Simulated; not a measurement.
The numbers below are computed, except where a source is named.
Isoelectronic series with 8 electrons, each ion in its NIST ground configuration. Code: a radial shooting solver on a logarithmic mesh with Libxc functionals. Model: Dirac Kohn-Sham, BLYP, spin-unpolarised, spherical densities, finite nucleus; open shells fill j = l - 1/2 first; Fermi nuclear charge, rms radius of each element as measured or else 0.836 A^(1/3) + 0.57 fm. Total energies (hartree) and mean radii <r> (bohr) (* marks an orbital that is empty in some or all of the ions):

ion,configuration,E (hartree),3s1/2*,2p3/2,2p1/2,2s1/2
Rn78+,[He] 2s2 2p4,-13924.2675,0.1480,0.05860,0.04970,0.06113
Pu86+,[He] 2s2 2p4,-17149.0501,0.1307,0.05302,0.04306,0.05357
No94+,[He] 2s2 2p4,-20918.7893,0.1157,0.04832,0.03719,0.04693
Ds102+,[He] 2s2 2p4,-25366.2088,0.1024,0.04428,0.03185,0.04098

Timing: 4 timed runs behind this needed 0.04 s of wall time each, on one thread (processor not recorded).
